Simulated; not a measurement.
Reactions of C3H8S2, SMILES `CCSSC`.

Program: an electronic-structure code. Geometries: PBE0-D4/def2-TZVP. ΔE: electronic, gas phase. CCSD(T)/CBS adds triple-zeta CCSD(T) − MP2 to the extrapolated MP2 energy (def2 sets, frozen cores). This one scheme is used for every species. Functionals use def2-TZVPP. For As, Br outer-core shells are correlated without core-valence functions, which leaves a few kJ/mol of doubt a bond. Scalar relativity is left out up to krypton. One conformer a species, not always the lowest.

```json
{"reaction": "`CCSSC` + `NN` → `CNN` + `CCSS`", "PBE-D4 (kJ/mol)": "26", "PBE0-D4 (kJ/mol)": "26", "CCSD(T)/CBS(def2) (kJ/mol)": "26"}
{"reaction": "`CCSSC` + `CO[SiH](O)Br` → `CO[SiH](Br)OC` + `CSSC`", "PBE-D4 (kJ/mol)": "63", "PBE0-D4 (kJ/mol)": "64", "CCSD(T)/CBS(def2) (kJ/mol)": "66"}
{"reaction": "`CCSSC` + `N[Si](O)(F)Cl` → `CN[Si](O)(F)Cl` + `CCSS`", "PBE-D4 (kJ/mol)": "43", "PBE0-D4 (kJ/mol)": "42", "CCSD(T)/CBS(def2) (kJ/mol)": "43"}
{"reaction": "`CCSSC` + `C[NH][Al]([Cl])[Cl]` → `CC[N](C)[Al]([Cl])[Cl]` + `CSS`", "PBE-D4 (kJ/mol)": "33", "PBE0-D4 (kJ/mol)": "32", "CCSD(T)/CBS(def2) (kJ/mol)": "32"}
{"reaction": "`CCSSC` + `O[AsH2]` → `CO[AsH2]` + `CSSC`", "PBE-D4 (kJ/mol)": "47", "PBE0-D4 (kJ/mol)": "49", "CCSD(T)/CBS(def2) (kJ/mol)": "52"}
{"reaction": "`CCSSC` + `[SiH3]S` → `CCS[SiH3]` + `CSS`", "PBE-D4 (kJ/mol)": "18", "PBE0-D4 (kJ/mol)": "18", "CCSD(T)/CBS(def2) (kJ/mol)": "18"}
```

Largest T1 diagnostic: 0.012, for `CO[AsH2]`.

Wall-clock times of runs on species here (5 to 15 atoms): PBE-D4/def2-TZVPP single point (16 runs), 1.1 to 15 s each on 2 to 4 threads, plus one NVIDIA H100 GPU for 2 of the runs; PBE0-D4/def2-TZVP vibrational analysis (12 runs), 9 s to 9.3 min each on 2 to 4 threads. They ran on various AMD EPYC, Arm Neoverse and Intel Xeon processors (where recorded). Some hosts and some GPUs were shared, and the program was a development build.
